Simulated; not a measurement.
Reactions of FH₄NSeSi, SMILES `N[SiH](F)[SeH]`.

Gas-phase electronic energies from the program, PBE0-D4/def2-TZVP geometries. CCSD(T)/CBS is the MP2 limit (def2-TZVPP, def2-QZVPP) plus CCSD(T) − MP2 in def2-TZVPP, frozen cores. This one scheme is used for every species, atoms too. DFT in def2-TZVPP. No spin–orbit coupling; open shells (•) take unrestricted orbitals. Spin–orbit coupling would lower the free atoms: a little for F, Si; clearly for Se. For Ga, Se outer-core shells are correlated without core-valence functions, so the limit isn't a true one: a few kJ/mol of doubt a bond, and 10 to 20 or more in all where bonds break to atoms. Scalar relativity is left out up to krypton. One conformer a species, not always the lowest. Close contacts that the SMILES don't draw, and that count in the energies: Se···B 2.25 Å in `B[SiH](F)[SeH]`.

```
                                                       reaction  ωB97X-V (kJ/mol)  MP2/CBS(def2) (kJ/mol)  CCSD(T)/CBS(def2) (kJ/mol)
                `N[SiH](F)[SeH]` + H–F → `F[SiH](F)[SeH]` + NH₃               -81                     -75                         -78
`N[SiH](F)[SeH]` + `[OH][GaH2]` → `[OH][GaH][SeH]` + `N[SiH2]F`               -45                     -48                         -48
                  `N[SiH](F)[SeH]` → F• + 4 H• + N• + Se• + Si•              2723                    2772                        2725
                `N[SiH](F)[SeH]` + BH₃ → `B[SiH](F)[SeH]` + NH₃                72                      71                          69
```

Largest T1 diagnostic: 0.015, for `[OH][GaH2]`.

Wall-clock times of runs on species here (2 to 8 atoms): PBE0-D4/def2-TZVPP single point (9 runs), 0.15 to 3.7 s each; wB97X-V/def2-TZVPP single point (9 runs), 0.4 to 9.5 s each; MP2/def2-QZVPP single point (5 runs), 8.5 to 19 s each; PBE0-D4/def2-TZVP vibrational analysis (8 runs), 1.2 s to 1.8 min each. They ran on 2 to 4 threads of various AMD EPYC and Arm Neoverse processors (where recorded). Some hosts were shared, and the program was a development build.
